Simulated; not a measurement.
The same redistribution along the group B, Al, In.

Calculated with an electronic-structure code (gas phase, PBE0-D4/def2-TZVP geometries, no zero-point term in ΔE). CCSD(T)/CBS adds triple-zeta CCSD(T) − MP2 to the extrapolated MP2 energy (def2 sets, frozen cores). This one scheme is used for every species. DFT in def2-TZVPP. Elements past krypton have def2 core potentials. For In outer-core shells are correlated without core-valence functions, which leaves a few kJ/mol of doubt a bond. One conformer a species, not always the lowest.

```json
{"reaction": "`COB(O)S` + `FB(F)O[SiH3]` → `COB(O)O[SiH3]` + `FB(F)S`", "CCSD(T)/CBS(def2) (kJ/mol)": "?"}
{"reaction": "`C[O][Al]([OH])[SH]` + `[F][Al]([F])[O][SiH3]` → `C[O][Al]([OH])[O][SiH3]` + `[F][Al]([F])[SH]`", "CCSD(T)/CBS(def2) (kJ/mol)": "-5"}
{"reaction": "`C[O][In]([OH])[SH]` + `[F][In]([F])[O][SiH3]` → `C[O][In]([OH])[O][SiH3]` + `[F][In]([F])[SH]`", "CCSD(T)/CBS(def2) (kJ/mol)": "-10"}
```

Task: Fill in the missing values. (Best estimate.)

Result: Computed: `COB(O)S` + `FB(F)O[SiH3]` → `COB(O)O[SiH3]` + `FB(F)S`: +17.5 kJ/mol.

Largest T1 diagnostic: 0.017, for `[F][In]([F])[O][SiH3]`.

Wall times of runs on species here: PBE0-D4/def2-TZVP vibrational analysis (8 runs), 26 s to 2.3 min each. They ran on 2 to 4 threads of various AMD EPYC and Arm Neoverse processors (where recorded), plus one NVIDIA H100 GPU for one of the runs. Some shared hosts and GPUs; development build.
